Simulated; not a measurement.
All-electron atom: the mendelevium ion Md89+ in [Ne] 3s2.

Method: scalar-relativistic Kohn-Sham, LB94 model potential, spin-polarised, spherical densities, finite nucleus; Fermi nuclear charge, rms radius 5.89 fm (estimated from 0.836 A^(1/3) + 0.57 fm); computed with a radial shooting solver on a logarithmic mesh with Libxc functionals.

Energy parts (eV):
part                   energy
kinetic             853803.70
electron-nucleus  -1531239.11
Hartree              38795.80
(The LB94 potential has no energy functional, so no total or exchange-correlation energy is given.)

Orbitals (lengths in bohr, moments of r in powers of bohr; r(max) is where P^2 peaks):
| orbital | occ. | eigenvalue (eV) | <r^4> | r(max) |
|---|---|---|---|---|
| 1s | 2 | -156231.7 | 1.159e-07 | 0.006766 |
| 2s | 2 | -37628.58 | 0.00001439 | 0.04129 |
| 2p | 6 | -31954.35 | 0.00001422 | 0.03626 |
| 3s | 2 | -15319.35 | 0.0003968 | 0.1133 |

The highest occupied level is 3s at -15319.4 eV. For comparison, the ionisation energy in NIST's Atomic Spectra Database is 15200 eV (theoretical). In exact Kohn-Sham theory the highest level is minus the ionisation energy, but local and semilocal functionals leave it too shallow, through self-interaction and a potential that decays too fast; potentials with the right tail come closer. The electron density at the nucleus is 1.494e+07 e/bohr^3 (large components only). The density falls to 0.001 e/bohr^3 at r = 0.37 bohr. Summed over all electrons, <r^2> = 0.05495 bohr^2, which gives a Langevin (diamagnetic) susceptibility term of -0.0435 x 10^-6 cm^3/mol.

Beside tabulated values, note that scalar-relativistic runs lack spin-orbit coupling.

Time and hardware: the run behind this needed 0.1 s of wall time on one thread (processor not recorded).
